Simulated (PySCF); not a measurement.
## Assigning NMR signals

Geometry (Å), atoms numbered from 1 in this order:
```xyz
20

C     4.0692   -0.1356   -1.4649
O     2.6620   -0.0709   -1.2984
C     2.1868   -0.1494   -0.0357
O     2.8739   -0.2644    0.9478
C     0.7373   -0.0581   -0.0911
O     0.0161   -0.1161    1.0436
C    -1.2894   -0.0075    0.7946
C    -2.2097   -0.0538    1.9647
C    -1.6237    0.1392   -0.5268
C    -3.0271    0.2812   -1.0173
P    -0.1732    0.1387   -1.5437
H     4.3340    0.5651   -2.2546
H     4.5666    0.1317   -0.5302
H     4.3568   -1.1489   -1.7531
H    -2.7484    0.8883    2.0613
H    -2.9421   -0.8498    1.8401
H    -1.6338   -0.2310    2.8685
H    -3.5053    1.1486   -0.5630
H    -3.6156   -0.5986   -0.7575
H    -3.0396    0.4022   -2.0970
```

All values are calculated (PySCF): geometry from GFN2-xTB, PBE0/pcSseg-1 with gauge-including orbitals. Non-relativistic, one conformer, one averaged value for each set of equivalent atoms, no solvent model.

Chemical shifts δ = σref − σ; ¹³C, ¹H against TMS, all at this level.

Task: Assign these signals to the numbered atoms. ¹³C{¹H} NMR (computed): δ 185.9, 166.8, 164.6, 147.0, 50.5, 16.0, 15.0.

Result: 
185.9 → C5, substituted aromatic carbon next to the ring oxygen
166.8 → C7, substituted aromatic carbon next to the ring oxygen
164.6 → C3, ester carbonyl carbon: lone-pair donation from the attached heteroatom keeps it upfield of a ketone carbonyl
147.0 → C9, substituted aromatic carbon
50.5 → C1, methyl carbon bonded to O: pulled downfield by the heteroatom
16.0 → C8, methyl carbon on an aromatic ring: a saturated carbon with 1 carbon neighbour and no heteroatom attached
15.0 → C10, methyl carbon on an aromatic ring

C8 and C10 lie closer than the usual error of such a calculation, so a measured spectrum could show them in the other order.

Task: Assign these signals to the numbered atoms. ¹H NMR (500 MHz, computed): δ 4.13 (s, 3H), 2.58 (s, 3H), 2.38 (m, 3H).

Result: 
| δ (ppm) | atoms | environment | reason |
| --- | --- | --- | --- |
| 4.13 | H12/H13/H14 | hydrogen on a methyl carbon bonded to O | its carbon carries O, which withdraws density |
| 2.58 | H15/H16/H17 | hydrogen on a methyl carbon on an aromatic ring | benzylic-type position, deshielded by the ring |
| 2.38 | H18/H19/H20 | hydrogen on a methyl carbon on an aromatic ring | – |

Splittings by ³¹P in the carbon and heteronuclear signals aren't shown, as no couplings were computed. Shifts are as computed. Against solution values, carbons near 30 ppm lie about +3 ppm off and those near 130 ppm about +5 ppm. Of 1211 compounds with measured shifts, 218 miss one by over three times the rms of a fit or turn the order of signals round; such compounds aren't used in these exercises. No couplings were computed; multiplicities are counted from neighbouring protons, with m where these are inequivalent, close in shift, in a saturated or five-membered ring or joined by F or P, and br s for small geminal =CH2 splittings.

Cost: the PBE0/pcSseg-1 NMR shielding run behind this (20 atoms in its input) took 42 s of wall time on one thread of AMD EPYC 9R45, with a peak memory of 1.1 GiB. The host was shared with other jobs, which can slow a run.
